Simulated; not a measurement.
Reaction (substitution at a C–C bond): `FC(F)C(F)COC(F)(F)F` + `OC(F)(F)F` → `FC(F)OC(F)(F)F` + `FCCOC(F)(F)F`

Calculated with an electronic-structure code (gas phase, PBE0-D4/def2-TZVP geometries, no zero-point term in ΔE). CBS: MP2 limit from def2 TZ/QZ plus the TZ coupled-cluster correction, frozen cores. Functionals use def2-TZVPP. One conformer a species, not always the lowest.

```csv
level,ΔE (kJ/mol),difference from CCSD(T)/CBS
PBE0-D4,27.3,-3.3
ωB97M-V,28.0,-2.6
B2PLYP,26.2,-4.4
r2SCAN,25.3,-5.3
SCS-MP2/def2-TZVPP,27.6,-3.0
CCSD/def2-TZVPP,27.6,-3.0
CCSD(T)/def2-TZVPP,27.5,-3.1
HF/def2-QZVPP,17.7,-12.9
MP2/def2-QZVPP,31.7,1.1
CCSD/CBS(def2),30.6,0.0
CCSD(T)/CBS,30.6,0
```

Largest T1 diagnostic among the species: 0.012.

In def2-TZVPP, CCSD(T) changes the Hartree–Fock value by +9.2 kJ/mol (the triples alone add −0.0 kJ/mol) and MP2 changes it by +11.9 kJ/mol.

CCSD(T)/CBS has its own doubt, a few kJ/mol and more with outer-core shells, so smaller differences from it don't rank the levels.

Wall-clock times of runs on species here: PBE0-D4/def2-TZVP vibrational analysis (3 runs), 60 s to 3.5 min each. They ran on 2 to 4 threads of AMD EPYC 7R13 or Arm Neoverse V2 (where recorded), plus one NVIDIA H100 GPU for one of the runs. Some shared hosts and GPUs; development build.
